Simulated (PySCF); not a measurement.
Intended: C4H11S (SMILES CC[SH+]CC), charge +1, singlet, geometry from GFN2-xTB, MP2/STO-3G (PySCF).

The PySCF input:
```python
from pyscf import gto, scf, mp

mol = gto.Mole()
mol.atom = '''
C     5.01086246    0.54403163   -0.83861002
C     2.75249748   -1.11576664   -0.26161882
S     0.02180111    0.84757450    0.64726807
C    -2.66804216   -1.32155217    0.20322746
C    -5.10522427    0.16160991   -0.01608013
H     6.62802947   -0.65587993   -1.24993015
H     4.67446241    1.73867928   -2.47622111
H     5.49840118    1.73071387    0.76536928
H     2.21004697   -2.26648082   -1.87916960
H     3.11939680   -2.32884167    1.36191832
H    -0.21641416    2.07058915   -1.58941865
H    -2.30789685   -2.46189249   -1.47152391
H    -2.68093180   -2.52623917    1.87373762
H    -6.67494293   -1.15826571   -0.15092696
H    -5.41545123    1.34297486    1.63522612
H    -5.12407879    1.34351451   -1.69686094
'''
mol.basis = 'sto-3g'
mol.charge = 1
mol.verbose = 4
mol.build()

mf = scf.RHF(mol)
mf.kernel()

pt = mp.MP2(mf)
pt.kernel()
print('E(MP2) = %.10f' % pt.e_tot)
mf.analyze()
```

The log (banner, timings and long lists left out):

```
PySCF version 2.14.0

[INPUT] verbose = 4
[INPUT] num. atoms = 16
[INPUT] num. electrons = 50
[INPUT] charge = 1
[INPUT] spin (= nelec alpha-beta = 2S) = 0
[INPUT] symmetry False subgroup None
[INPUT] Mole.unit = angstrom
[INPUT] Symbol           X                Y                Z      unit          X                Y                Z       unit  Magmom
[...]
nuclear repulsion = 129.718116373199
number of shells = 28
number of NR pGTOs = 120
number of NR cGTOs = 40
basis = sto-3g
ecp = {}

******** <class 'pyscf.scf.hf.RHF'> ********
method = RHF
initial guess = minao
damping factor = 0
level_shift factor = 0
DIIS = <class 'pyscf.scf.diis.CDIIS'>
diis_start_cycle = 1
diis_space = 8
diis_damp = 0
SCF conv_tol = 1e-09
SCF conv_tol_grad = None
SCF max_cycles = 50
direct_scf = True
direct_scf_tol = 1e-13
Set gradient conv threshold to 3.16228e-05
Initial guess from minao.
init E= -542.94373802356
[...]
cycle= 1 E= -544.663910620844  delta_E= -1.72  |g|= 1.14  |ddm|= 4.06
[...]
cycle= 2 E= -540.644219413653  delta_E= 4.02  |g|= 2.47  |ddm|= 6.08
[...]
cycle= 3 E= -545.486279030941  delta_E= -4.84  |g|= 0.546  |ddm|= 5.01
[...]
cycle= 4 E= -545.703155817461  delta_E= -0.217  |g|= 0.156  |ddm|= 1.31
[...]
cycle= 5 E= -545.728740310037  delta_E= -0.0256  |g|= 0.0722  |ddm|= 0.739
[...]
cycle= 6 E= -545.733599744363  delta_E= -0.00486  |g|= 0.033  |ddm|= 0.226
[...]
cycle= 7 E= -545.735525775585  delta_E= -0.00193  |g|= 0.0679  |ddm|= 0.338
[...]
cycle= 8 E= -545.741418053166  delta_E= -0.00589  |g|= 0.0516  |ddm|= 0.282
[...]
cycle= 9 E= -545.747070738031  delta_E= -0.00565  |g|= 0.069  |ddm|= 0.514
[...]
cycle= 10 E= -545.748608648216  delta_E= -0.00154  |g|= 0.0683  |ddm|= 0.238
[...]
cycle= 11 E= -545.74957947936  delta_E= -0.000971  |g|= 0.0234  |ddm|= 0.348
[...]
cycle= 12 E= -545.751260464007  delta_E= -0.00168  |g|= 0.0254  |ddm|= 0.213
[...]
cycle= 13 E= -545.752119862982  delta_E= -0.000859  |g|= 0.00887  |ddm|= 0.156
[...]
cycle= 14 E= -545.75214397186  delta_E= -2.41e-05  |g|= 0.00661  |ddm|= 0.0807
[...]
cycle= 15 E= -545.752161297243  delta_E= -1.73e-05  |g|= 0.00708  |ddm|= 0.014
[...]
cycle= 16 E= -545.752173486094  delta_E= -1.22e-05  |g|= 0.00554  |ddm|= 0.0867
[...]
cycle= 17 E= -545.752229118238  delta_E= -5.56e-05  |g|= 0.000784  |ddm|= 0.0467
[...]
cycle= 18 E= -545.752232618319  delta_E= -3.5e-06  |g|= 0.000733  |ddm|= 0.00832
[...]
cycle= 19 E= -545.752234328066  delta_E= -1.71e-06  |g|= 0.000739  |ddm|= 0.00508
[...]
[...]
[...]
cycle= 24 E= -545.752228548046  delta_E= 1.19e-06  |g|= 0.000454  |ddm|= 0.00712
[...]
cycle= 25 E= -545.752228507516  delta_E= 4.05e-08  |g|= 0.00044  |ddm|= 0.00629
[...]
cycle= 26 E= -545.752228393531  delta_E= 1.14e-07  |g|= 0.000213  |ddm|= 0.00672
[...]
cycle= 27 E= -545.752228496675  delta_E= -1.03e-07  |g|= 7.71e-05  |ddm|= 0.00157
[...]
cycle= 28 E= -545.752228515894  delta_E= -1.92e-08  |g|= 4.23e-05  |ddm|= 0.000825
[...]
cycle= 29 E= -545.752228519136  delta_E= -3.24e-09  |g|= 2.71e-05  |ddm|= 0.000234
[...]
cycle= 30 E= -545.752228520164  delta_E= -1.03e-09  |g|= 1.82e-05  |ddm|= 0.000126
[...]
cycle= 31 E= -545.752228521307  delta_E= -1.14e-09  |g|= 1.48e-05  |ddm|= 0.000179
[...]
cycle= 32 E= -545.752228521583  delta_E= -2.76e-10  |g|= 7.54e-06  |ddm|= 6.28e-05
[...]
Extra cycle  E= -545.752228521648  delta_E= -6.48e-11  |g|= 8.18e-06  |ddm|= 3.5e-05
converged SCF energy = -545.752228521648

******** <class 'pyscf.mp.mp2.RMP2'> ********
nocc = 25, nmo = 40
E(RMP2) = -546.707965060494  E_corr = -0.955736538846482
E(SCS-RMP2) = -546.818014949787  E_corr = -1.06578642813877
E_corr(same-spin) = -0.0935739443965491
E_corr(oppo-spin) = -0.862162594449933
E(MP2) = -546.7079650605
**** SCF Summaries ****
Total Energy =                        -545.752228521647794
Nuclear Repulsion Energy =             129.718116373199166
One-electron Energy =                -1007.383578266541690
Two-electron Energy =                  331.913233371694673
Two-electron Coulomb Energy =          379.362371173697284
DFT Exchange-Correlation Energy =      -47.449137802002610
HOMO-LUMO gap [eV] =                     2.048771310376111
**** MO energy ****
[...]
 ** Mulliken pop on meta-lowdin orthogonal AOs  **
 ** Mulliken pop  **
[...]
 ** Mulliken atomic charges  **
charge of    0C =      0.20128
charge of    1C =      0.14970
charge of    2S =      0.10363
charge of    3C =      0.14968
charge of    4C =      0.20128
charge of    5H =      0.06631
charge of    6H =      0.06540
charge of    7H =      0.06685
charge of    8H =     -0.04053
charge of    9H =     -0.03870
charge of   10H =     -0.04424
charge of   11H =     -0.04056
charge of   12H =     -0.03866
charge of   13H =      0.06632
charge of   14H =      0.06686
charge of   15H =      0.06539

WARN: System has nonzero charge 1; the dipole moment is origin-dependent.
Location of origin: [0. 0. 0.]

Dipole moment(X, Y, Z, Debye): -0.16169,  0.95593, -1.58091
```

Problem. Diagnose this run.

Solution. Coordinates in bohr were typed where the program reads ångström. The run ends without an error, but with the wrong result: -546.70797 Eh against -549.29173 Eh for the correct input (2.58 Eh). Signs: nuclear repulsion 129.72 Eh in place of 245.13 Eh; MP2 correlation energy -0.9557 Eh in place of -0.2468 Eh. Mend: convert the coordinates to ångström or declare the unit.
```diff
 mol.atom = '''
-C     5.01086246    0.54403163   -0.83861002
-C     2.75249748   -1.11576664   -0.26161882
-S     0.02180111    0.84757450    0.64726807
-C    -2.66804216   -1.32155217    0.20322746
-C    -5.10522427    0.16160991   -0.01608013
-H     6.62802947   -0.65587993   -1.24993015
-H     4.67446241    1.73867928   -2.47622111
-H     5.49840118    1.73071387    0.76536928
-H     2.21004697   -2.26648082   -1.87916960
-H     3.11939680   -2.32884167    1.36191832
-H    -0.21641416    2.07058915   -1.58941865
-H    -2.30789685   -2.46189249   -1.47152391
-H    -2.68093180   -2.52623917    1.87373762
-H    -6.67494293   -1.15826571   -0.15092696
-H    -5.41545123    1.34297486    1.63522612
-H    -5.12407879    1.34351451   -1.69686094
+    C     2.65163422    0.28788914   -0.44377331
+    C     1.45655894   -0.59043828   -0.13844272
+    S     0.01153665    0.44851711    0.34251951
+    C    -1.41186711   -0.69933529    0.10754334
+    C    -2.70156834    0.08552028   -0.00850924
+    H     3.50740215   -0.34707671   -0.66143455
+    H     2.47361898    0.92006945   -1.31035978
+    H     2.90962860    0.91585434    0.40501598
+    H     1.16950649   -1.19937000   -0.99441373
+    H     1.65071370   -1.23236994    0.72069614
+    H    -0.11452144    1.09570859   -0.84108413
+    H    -1.22128642   -1.30277740   -0.77869692
+    H    -1.41868801   -1.33682820    0.99153925
+    H    -3.53222768   -0.61292782   -0.07986711
+    H    -2.86573338    0.71067169    0.86532440
+    H    -2.71154572    0.71095726   -0.89794014
 '''
```
